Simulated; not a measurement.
Fm+, configuration [Rn] 5f12 7s1 (the NIST ground configuration). All-electron calculation, Dirac Kohn-Sham, PBE, spin-unpolarised, spherical densities, finite nucleus; open shells fill j = l - 1/2 first; Fermi nuclear charge, rms radius 5.89 fm (estimated from 0.836 A^(1/3) + 0.57 fm). Program: a radial shooting solver on a logarithmic mesh with Libxc functionals.

Unscreened Slater integrals over Kohn-Sham orbitals (hartree). Large and small components are both included. Empty in this configuration: 6d3/2.

F0(7s1/2,7s1/2): 0.25742
F0(7s1/2,5f7/2): 0.32614
G3(7s1/2,5f7/2): 0.018771
F0(7s1/2,5f5/2): 0.32721
G3(7s1/2,5f5/2): 0.017088
F0(7s1/2,6p3/2): 0.31441
G1(7s1/2,6p3/2): 0.041551
F0(7s1/2,6d3/2): 0.27728
G2(7s1/2,6d3/2): 0.11526
F0(5f7/2,5f7/2): 0.80417
F2(5f7/2,5f7/2): 0.39080
F4(5f7/2,5f7/2): 0.25304
F6(5f7/2,5f7/2): 0.18512
F0(5f7/2,5f5/2): 0.81941
F2(5f7/2,5f5/2): 0.39914
F4(5f7/2,5f5/2): 0.25876
G2(5f7/2,5f5/2): 0.39844
G4(5f7/2,5f5/2): 0.25841
G6(5f7/2,5f5/2): 0.18919
F0(5f7/2,6p3/2): 0.61099
F2(5f7/2,6p3/2): 0.25678
G2(5f7/2,6p3/2): 0.16356
G4(5f7/2,6p3/2): 0.11993
F0(5f7/2,6d3/2): 0.40227
F2(5f7/2,6d3/2): 0.11458
G3(5f7/2,6d3/2): 0.048520
G5(5f7/2,6d3/2): 0.035673
F0(5f5/2,5f5/2): 0.83540
F2(5f5/2,5f5/2): 0.40832
F4(5f5/2,5f5/2): 0.26516
F0(5f5/2,6p3/2): 0.61732
F2(5f5/2,6p3/2): 0.25420
G2(5f5/2,6p3/2): 0.15528
G4(5f5/2,6p3/2): 0.11491
F0(5f5/2,6d3/2): 0.40422
F2(5f5/2,6d3/2): 0.11081
G1(5f5/2,6d3/2): 0.061510
G3(5f5/2,6d3/2): 0.044281
F0(6p3/2,6p3/2): 0.53365
F2(6p3/2,6p3/2): 0.28983
F0(6p3/2,6d3/2): 0.38107
F2(6p3/2,6d3/2): 0.16921
G1(6p3/2,6d3/2): 0.18703
G3(6p3/2,6d3/2): 0.11448
F0(6d3/2,6d3/2): 0.31229
F2(6d3/2,6d3/2): 0.15701

Timing: the run behind this needed 0.24 s (wall time) on one thread (processor not recorded).
